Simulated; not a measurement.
The numbers below are computed, except where a source is named.
No3+, configuration [Rn] 5f12.75 6d0.25 (fractional occupations, a model configuration). Level of theory: scalar-relativistic Kohn-Sham, exchange-only PBE, spin-polarised, spherical densities, point nucleus; open shells are filled with parallel spins first (spin-orbit coupling, left out, can overturn this in heavy ions) (a radial shooting solver on a logarithmic mesh with Libxc functionals).

Unscreened Slater integrals over Kohn-Sham orbitals (hartree). They are taken over the spin-up orbitals.

F0(6d,6d): 0.39250
F2(6d,6d): 0.20918
F4(6d,6d): 0.13907
F0(6d,5f): 0.48911
F2(6d,5f): 0.14643
F4(6d,5f): 0.074367
G1(6d,5f): 0.071448
G3(6d,5f): 0.055602
G5(6d,5f): 0.042427
F0(6d,6p): 0.45952
F2(6d,6p): 0.21574
G1(6d,6p): 0.23374
G3(6d,6p): 0.14617
F0(6d,6s): 0.48073
G2(6d,6s): 0.10489
F0(5f,5f): 0.91021
F2(5f,5f): 0.45176
F4(5f,5f): 0.29549
F6(5f,5f): 0.21724
F0(5f,6p): 0.68866
F2(5f,6p): 0.29246
G2(5f,6p): 0.17836
G4(5f,6p): 0.13332
F0(5f,6s): 0.81125
G3(5f,6s): 0.24298
F0(6p,6p): 0.59907
F2(6p,6p): 0.32769
F0(6p,6s): 0.66068
G1(6p,6s): 0.39745
F0(6s,6s): 0.75705

Derived for the open shells (J is the average intra-shell exchange parameter used in DFT+U). 5f: F4/F2 = 0.654, F6/F2 = 0.481, J = (286 F2 + 195 F4 + 250 F6)/6435 = 0.03747 hartree. 6d: Racah B = F2/49 - 5 F4/441 = 0.002692 hartree, C = 35 F4/441 = 0.01104 hartree, C/B = 4.10, F4/F2 = 0.665, J = (F2 + F4)/14 = 0.02487 hartree.

Time and hardware: the calculation behind this needed 0.4 s of wall time on one thread (processor not recorded).
